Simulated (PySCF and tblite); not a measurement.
Values are calculated unless marked as measured or tabulated.
System: C5H6F3O2 (charge +1), numbered as in [CH3:1][O+:2]1[C:3]([F:4])=[CH:5][C@H:6]1[O:7][CH:8]([F:9])[F:10].

The path came from a restrained scan, a climbing-image band and a saddle search at GFN2-xTB; energies are PBE0/pcSseg-1 + D3(BJ)//GFN2-xTB, thermal terms GFN2-xTB. Rate constants are transition-state-theory values, counting equivalent paths, without tunnelling. (PySCF 2.14 with density fitting, tblite 0.8.)

The ion is treated without a counter-ion.

Problem. How high is the barrier to the pyramidal inversion at O2, through which structure does it pass, and what rate follows at 298 K?

Solution. The electronic barrier is 4.8 kcal/mol and ΔG‡(298 K) 3.6 kcal/mol, over a C1 saddle with an imaginary mode of 277i cm⁻¹ (GFN2-xTB). With 1 equivalent path, k is 1.3×10¹⁰ s⁻¹, a mean lifetime of the start of 75 ps against this motion. The end lies 0.6 kcal/mol above the start in free energy.

The calculation behind this (16 atoms in its input) took 1.8 min of wall time on one thread of Arm Neoverse V2, with a peak memory of 0.93 GiB. The host was shared with other jobs.
